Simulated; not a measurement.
Pulling on the Si1–Ge2 bond in GeH6Si (SMILES [SiH3][GeH3]) (multiplicity 1 held, fragments rigid). Energies count from the point at 2.388 Å.
Geometry at that point (charge 0, multiplicity 1):
```xyz
8

Si    -1.6041    -0.1283     0.0205
Ge     0.7760     0.0621    -0.0099
H     -2.1772     0.8180     1.0069
H     -1.9990    -1.5073     0.3935
H     -2.1562     0.1829    -1.3193
H      1.2041     1.4898    -0.3959
H      1.3883    -0.9150    -1.0303
H      1.3666    -0.2582     1.3754
```

```csv
level,energy at R = 7.641 Å (eV),cost
R-HF/def2-SVP,6.486,-
U-HF/def2-SVP,2.378,-
R-MP2/def2-SVP,3.016,-
U-MP2/def2-SVP,3.051,-
R-SCS-MP2/def2-SVP,2.402,-
U-SCS-MP2/def2-SVP,3.055,-
R-CCSD/def2-SVP,3.692,-
U-CCSD/def2-SVP,3.009,-
R-CCSD(T)/def2-SVP,2.763,-
U-CCSD(T)/def2-SVP,3.052,-
"CASSCF(2,2)/def2-SVP",2.686,-
"SC-NEVPT2 on CASSCF(2,2)/def2-SVP",2.998,×1
"FIC-NEVPT4(SD) on CASSCF(2,2)/def2-SVP",3.025,×1
"FIC-MRCISD on CASSCF(2,2)/def2-SVP",2.992,-
"FIC-MRCISD+Q on CASSCF(2,2)/def2-SVP",3.044,×1
```

The rows run from 2.378 (U-HF/def2-SVP) to 6.486 eV (R-HF/def2-SVP). In def2-SVP the value moves R-HF 6.486, R-MP2 3.016, R-CCSD 3.692, R-CCSD(T) 2.763, a shift of -3.723 from R-HF to R-CCSD(T). At this distance restricted coupled cluster fails: R-CCSD ends too high and the triples correction overshoots, leaving R-CCSD(T) too low (U-CCSD(T) gives 3.052 and FIC-MRCISD+Q 3.044 eV), so neither value is the bond's true energy. R-MP2 rests on the same closed-shell determinant and lands near 3 eV only by accident.

R- and RO- levels are restricted; in cc, def2 and unpolarised 6-31G sets they are followed outwards from rest. Unrestricted levels (U-) break spin symmetry where that is lower. Active spaces are followed from a long bond inwards. Levels need not reach the same state.

Correlated levels freeze the cores. Filled d and f shells under p-block atoms count as core.

Doubts at one or more of the structures used: a restricted determinant that unrestricted orbitals would lower (R-HF/def2-SVP, R-MP2/def2-SVP, R-SCS-MP2/def2-SVP, R-CCSD/def2-SVP, R-CCSD(T)/def2-SVP); a spin-contaminated determinant (U-HF/def2-SVP, U-MP2/def2-SVP, U-SCS-MP2/def2-SVP, U-CCSD/def2-SVP, U-CCSD(T)/def2-SVP); other coupled-cluster roots lie near (R-CCSD/def2-SVP, R-CCSD(T)/def2-SVP).

Run with an electronic-structure code. Values without a source in brackets are computed.

Costs are rough ratios of core time to SC-NEVPT2 on CASSCF(2,2)/def2-SVP (about 6 s over the structures, on one shared machine); a dash marks a level with no comparable run of its own.
